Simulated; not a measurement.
A substitution series on C: Cl to Br

On one C centre that keeps F, n of the Cl ligands are replaced by Br. The HOMO–LUMO gap y in eV at wB97X-V/def2-TZVPP. Shapes, held fixed at every level: PBE0-D4/def2-TZVP. Programs: an electronic-structure code.

| molecule | n | y (eV) |
| --- | --- | --- |
| CCl3F | 0 | 12.80 |
| CBrCl2F | 1 | 11.72 |
| CBr2ClF | 2 | ? |
| CBr3F | 3 | 10.71 |

Question: Fit y = c + s·n to the known rows and predict CBr2ClF.

Answer: 
1. Means of the 3 rows: n = 1.33333, y = 11.743.
2. Σ(Δn)² = 4.6667, Σ(Δn·Δy) = -3.1233, so the slope is -3.1233/4.6667 = -0.66927.
3. Intercept: 11.743 − (-0.66927) × 1.33333 = 12.635. The largest residual of the fit is 0.25.
4. CBr2ClF: 12.635 + (-0.66927) × 2 = 11.30 eV.

The run gave 11.13 eV, so the prediction is off by +0.17 eV, within the scatter of the fit. The step per swap changes from -1.08 to -0.42 eV along the series, so a line misses the bend. Other levels give for CBr2ClF: SPW92/def2-TZVPP 4.16; PBE-D4/def2-TZVPP 4.20 eV. Orbital gaps aren't excitation energies, and the LUMO depends on the basis. Relativity is left out for Br unless named.

Run times: 12 timed runs behind this (inputs of 5 atoms) needed 0.4 to 8.5 s of wall time each (median 1.6 s), on 4 threads of Arm Neoverse V1 or Arm Neoverse V2 (where recorded). Some hosts were shared, and the program was a development build.
